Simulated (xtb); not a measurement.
xtb input (GFN2-xTB):

```bash
xtb mol.xyz --gfn 2 --sp --chrg 0 --uhf 1
```
mol.xyz:
```
4

Zr    -0.00000000     0.00000000     0.00000000
F      1.88532173    -0.28673093    -0.17314437
F     -0.88962451    -0.44385382     1.63651876
F     -0.99569722     0.73058474    -1.46337439
```

End of the output:

```
         :::::::::::::::::::::::::::::::::::::::::::::::::::::
         ::                     SUMMARY                     ::
         :::::::::::::::::::::::::::::::::::::::::::::::::::::
         :: total energy             -15.998613706853 Eh    ::
         :: gradient norm              0.035013777180 Eh/a0 ::
         :: HOMO-LUMO gap              0.824678528135 eV    ::
         ::.................................................::
         :: SCC energy               -16.019074353657 Eh    ::
         :: -> isotropic ES            0.076602626411 Eh    ::
         :: -> anisotropic ES          0.003336930951 Eh    ::
         :: -> anisotropic XC         -0.001527201240 Eh    ::
         :: -> dispersion             -0.001597126794 Eh    ::
         :: repulsion energy           0.020460646804 Eh    ::
         :: add. restraining           0.000000000000 Eh    ::
         :: total charge              -0.000000000000 e     ::
         :::::::::::::::::::::::::::::::::::::::::::::::::::::

           -------------------------------------------------
          |                Property Printout                |
           -------------------------------------------------

    * Orbital Energies and Occupations

         #    Occupation            Energy/Eh            Energy/eV
      -------------------------------------------------------------
         1        2.0000           -0.8759784             -23.8366
         2        2.0000           -0.8627021             -23.4753
         3        2.0000           -0.8627021             -23.4753
         4        2.0000           -0.5498723             -14.9628
         5        2.0000           -0.5377965             -14.6342
         6        2.0000           -0.5220052             -14.2045
         7        2.0000           -0.5220052             -14.2045
         8        2.0000           -0.5171874             -14.0734
         9        2.0000           -0.5171874             -14.0734
        10        2.0000           -0.5157175             -14.0334
        11        2.0000           -0.5157175             -14.0334
        12        2.0000           -0.5139192             -13.9845
        13        1.0000           -0.3433166              -9.3421 (HOMO)
        14                         -0.3130102              -8.5174 (LUMO)
Note: The following floating-point exceptions are signalling: IEEE_DENORMAL
normal termination of xtb
        15                         -0.3130102              -8.5174
        16                         -0.2714099              -7.3854
        17                         -0.2714099              -7.3854
        18                         -0.1002071              -2.7268
        19                          0.0360267               0.9803
        20                          0.3867380              10.5237
        21                          0.3867380              10.5237
      -------------------------------------------------------------
                  HL-Gap            0.0303064 Eh            0.8247 eV
             Fermi-level           -0.3785553 Eh          -10.3010 eV

     #   Z          covCN         q      C6AA      α(0)
     1  40 Zr       1.922     1.117   433.755    47.699
     2   9 F        0.641    -0.372    13.209     4.289
     3   9 F        0.641    -0.372    13.209     4.289
     4   9 F        0.641    -0.372    13.209     4.289

 Mol. C6AA /au·bohr⁶  :        940.370588
 Mol. C8AA /au·bohr⁸  :      94608.588626
 Mol. α(0) /au        :         60.566024

Wiberg/Mayer (AO) data.
largest (>0.10) Wiberg bond orders for each atom

 ---------------------------------------------------------------------------
     #   Z sym  total        # sym  WBO       # sym  WBO       # sym  WBO
 ---------------------------------------------------------------------------
     1  40 Zr   2.977 --     2 F    0.992     4 F    0.992     3 F    0.992
     2   9 F    1.074 --     1 Zr   0.992
     3   9 F    1.074 --     1 Zr   0.992
     4   9 F    1.074 --     1 Zr   0.992
 ---------------------------------------------------------------------------

Topologies differ in total number of bonds
Writing topology from bond orders to xtbtopo.mol

molecular dipole:
                 x           y           z       tot (Debye)
 q only:        0.000       0.000      -0.000
   full:        0.000       0.000      -0.000       0.000
molecular quadrupole (traceless):
                xx          xy          yy          xz          yz          zz
 q only:       -3.333       1.742       5.693       0.649       3.483      -2.360
  q+dip:       -3.572       1.867       6.101       0.695       3.733      -2.529
   full:       -4.576       2.392       7.816       0.891       4.782      -3.240

           -------------------------------------------------
          | TOTAL ENERGY              -15.998613706853 Eh   |
          | GRADIENT NORM               0.035013777180 Eh/α |
          | HOMO-LUMO GAP               0.824678528135 eV   |
           -------------------------------------------------

------------------------------------------------------------------------
------------------------------------------------------------------------
 total:
 SCF:
```
